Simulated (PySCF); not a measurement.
A series of related molecules.

All values: CAM-B3LYP/def2-SVPD (PySCF) at GFN2-xTB geometries, gas phase, one conformer each. Core orbitals are frozen in the response; Δα² is half the sum of the squared differences of the principal polarisabilities.

(1) Rank by HOMO–LUMO gap, highest first.
A. `CNC1=C(C)SC=C1`
B. `CC1=C(N)C=CS1`
C. `CNc1ccsc1[SiH3]`
D. `CNc1ccsc1C=O`

(2) Rank by mean static polarisability, lowest first.
A. `CNc1ccsc1C=O`
B. `Cc1sccc1N[SiH3]`
C. `Cc1sccc1N`
D. `CNc1ccoc1C`
E. `CNc1ccsc1C`
F. `CNC1=C([SiH3])SC=C1`

Results:

(1) B (7.90 eV), A (7.65 eV), C (7.50 eV), D (6.62 eV).

(2) D (12.07 Å³), C (12.48 Å³), E (14.43 Å³), A (15.48 Å³), B (16.43 Å³), F (16.69 Å³).

All values together:

```
         SMILES                          change   formula  μ (D)  HOMO (eV)  LUMO (eV)  α (Å³)  Δα (Å³)  electrons  α per electron (Å³)
     CNc1ccsc1C                          parent    C6H9NS   1.86      -6.68       0.97   14.43     7.21         68                0.212
     CNc1ccoc1C                 S replaced by O    C6H9NO   1.65      -6.60       1.25   12.07     5.41         60                0.201
CNc1ccsc1[SiH3]                C replaced by Si  C5H9NSSi   2.01      -6.94       0.56   16.69     7.88         76                0.220
Cc1sccc1N[SiH3]                C replaced by Si  C5H9NSSi   1.27      -6.87       0.87   16.43     8.25         76                0.216
      CNc1ccsc1  terminal C group replaced by H    C5H7NS   1.90      -6.84       0.86   12.55     7.09         60                0.209
      Cc1sccc1N  terminal C group replaced by H    C5H7NS   1.81      -6.89       1.00   12.48     6.14         60                0.208
   CNc1ccsc1C=O             CH2 replaced by C=O   C6H7NOS   3.70      -7.18      -0.55   15.48     9.51         74                0.209
     CNc1cnsc1C           ring CH replaced by N   C5H8N2S   3.87      -7.13       0.44   13.59     7.04         68                0.200
```

Conformers: `[CH3:1][NH:2][c:3]1[cH:4][cH:5][s:6][c:7]1[CH3:8]` with C1–N2–C3–C4 24°; `[CH3:1][NH:2][c:3]1[cH:4][cH:5][o:6][c:7]1[CH3:8]` with C1–N2–C3–C4 28°; `[CH3:1][NH:2][c:3]1[cH:4][cH:5][s:6][c:7]1[SiH3:8]` with C1–N2–C3–C4 28°; `[CH3:1][c:2]1[s:3][cH:4][cH:5][c:6]1[NH:7][SiH3:8]` with C5–C6–N7–Si8 1°; `[CH3:1][NH:2][c:3]1[cH:4][cH:5][s:6][cH:7]1` with C1–N2–C3–C4 28°; `[CH3:1][NH:2][c:3]1[cH:4][cH:5][s:6][c:7]1[CH:8]=[O:9]` with C1–N2–C3–C4 0°, S6–C7–C8–O9 180°; `[CH3:1][NH:2][c:3]1[cH:4][n:5][s:6][c:7]1[CH3:8]` with C1–N2–C3–C4 23°.

**Question.** Give the shifts from the parent, `CNc1ccsc1C`.

**Answer.** 
```csv
SMILES,change in μ (D),change in HOMO (eV),change in LUMO (eV),change in mean α (Å³)
CNc1ccoc1C,-0.21,+0.08,+0.28,-2.36
CNc1ccsc1[SiH3],+0.15,-0.26,-0.41,+2.26
Cc1sccc1N[SiH3],-0.59,-0.19,-0.10,+2.00
CNc1ccsc1,+0.04,-0.16,-0.11,-1.88
Cc1sccc1N,-0.05,-0.21,+0.03,-1.95
CNc1ccsc1C=O,+1.84,-0.50,-1.52,+1.05
CNc1cnsc1C,+2.01,-0.45,-0.53,-0.84
```

**Question.** How closely does the mean polarisability follow the number of electrons in this set?

**Answer.** The correlation coefficient is 0.98; α per electron runs from 0.200 to 0.220 Å³.

Time and hardware: 8 timed runs behind this (TDDFT CAM-B3LYP/def2-SVPD; inputs of 14 to 17 atoms) needed 38 to 81 s of wall time each (median 66 s), on one thread of Arm Neoverse V1 or Arm Neoverse V2. The hosts were shared with other jobs, which can slow a run.
